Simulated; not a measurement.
`C[SiH](O)[O][GeH2][OH]` + `C=C[SiH](O)O` → `C=C[Si@@H](O)O[Si@@H](C)O` + `[OH][GeH2][OH]`  (ligand exchange at the Si–O bond)

Gas-phase electronic energies from the program, PBE0-D4/def2-TZVP geometries. CBS: MP2 limit from def2 TZ/QZ plus the TZ coupled-cluster correction, frozen cores. Functionals use def2-TZVPP. B3LYP here is the variant with VWN-RPA as its local correlation; programs differ in this. For Ge outer-core shells are correlated without core-valence functions, which leaves a few kJ/mol of doubt a bond. Scalar relativity is left out up to krypton. Each species was taken in one conformer, which may not be the lowest.

(1) Is it downhill or uphill in electronic energy at CCSD(T)/CBS, and by how much? (Best estimate.)

(2) What do these levels give: PBE0-D4, B3LYP-D4, ωB97M-V, B2PLYP, r2SCAN, PBE0, B3LYP, HF/def2-TZVPP, MP2/def2-TZVPP, SCS-MP2/def2-TZVPP, CCSD/def2-TZVPP, MP2/def2-QZVPP? (Estimate.)

Largest T1 diagnostic among the species: 0.012.

Results:

(1) The program gave: Uphill: ΔE = +4.9 kJ/mol.

(2) The calculation gave: PBE0-D4 4.6, B3LYP-D4 3.5, ωB97M-V 5.9, B2PLYP 4.3, r2SCAN 5.2, PBE0 4.6, B3LYP 2.8, HF/def2-TZVPP 2.0, MP2/def2-TZVPP 6.4, SCS-MP2/def2-TZVPP 5.3, CCSD/def2-TZVPP 5.4, MP2/def2-QZVPP 5.3 kJ/mol.

In def2-TZVPP, CCSD(T) changes the Hartree–Fock value by +4.2 kJ/mol (the triples alone add +0.8 kJ/mol) and MP2 changes it by +4.4 kJ/mol.

Wall-clock times of runs on species here (7 to 18 atoms): PBE0-D4/def2-TZVPP single point (4 runs), 0.8 to 3.8 s each on 2 to 4 threads, plus one NVIDIA H100 GPU for 2 of the runs; PBE0-D4/def2-TZVP vibrational analysis (2 runs), 27 s to 2.1 min each on 2 to 4 threads. They ran on AMD EPYC 7R13 or Arm Neoverse V2 (where recorded). Some hosts and some GPUs were shared with other jobs. The program was a development build.
